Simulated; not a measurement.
All-electron atom: neutral lithium in [He] 2s1 (the NIST ground configuration). All-electron calculation, non-relativistic Kohn-Sham, LDA (Slater exchange, Perdew-Wang correlation), spin-polarised, spherical densities, point nucleus; open shells are filled with parallel spins first. Program: a radial shooting solver on a logarithmic mesh with Libxc functionals.

Unscreened Slater integrals over Kohn-Sham orbitals (cm^-1). They are taken over the spin-up orbitals. Empty in this configuration: 2p.

\begin{tabular}{lr}
integral & value \\ \hline
F0(2s,2s) & 52048 \\
F0(2s,1s) & 72882 \\
G0(2s,1s) & 4167.0 \\
F0(2s,2p) & 46669 \\
G1(2s,2p) & 29316 \\
F0(1s,1s) & 353890 \\
F0(1s,2p) & 59904 \\
G1(1s,2p) & 2630.2 \\
F0(2p,2p) & 42552 \\
F2(2p,2p) & 19989 \\
\end{tabular}

Run time: the calculation behind this took 0.29 s of wall time on one thread (processor not recorded).
